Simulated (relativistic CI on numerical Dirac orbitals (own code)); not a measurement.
## Cubic crystal-field splitting of Lr4+ by operator equivalents

Problem. Lr4+ (5f13) sits in a cubic field with the Wybourne parameters B⁴₀ = -4580 and B⁶₀ = -2450 cm⁻¹. Find the levels of its ground J multiplet, neglecting the mixing with the other J.

Working.
1. One f hole has the ground level ²F7/2 with g_J = 8/7 and the Stevens factors β = −2/1155 and γ = 4/27027.
2. Stevens form: B₄ = β B⁴₀/8 = 0.9913 and B₆ = γ B⁶₀/16 = -0.02266 cm⁻¹, in H = B₄(O₄⁰ + 5O₄⁴) + B₆(O₆⁰ − 21O₆⁴).
3. For J = 7/2 the eigenvalues are E(Γ6) = 840B₄ − 25200B₆ = 1403.8, E(Γ7) = −1080B₄ − 15120B₆ = -728.0 and E(Γ8) = 120B₄ + 20160B₆ = -337.9 cm⁻¹.
4. Order and energies above the lowest: Γ7 0.0, Γ8 390.1, Γ6 2131.8 cm⁻¹. A Γ7 ground doublet has the isotropic |g| = 3.429.

Check. Diagonalising spin-orbit coupling (free-ion gap 20842 cm⁻¹, from a Dirac-Coulomb-Breit calculation) and field together in all 14 states gives Γ7 0.0, Γ8 324.5, Γ6 2143.9 cm⁻¹, with |g| = 3.395. The other multiplet starts at 20722 cm⁻¹; the differences from the hand values come from J mixing and grow with the ratio of the field to that gap.
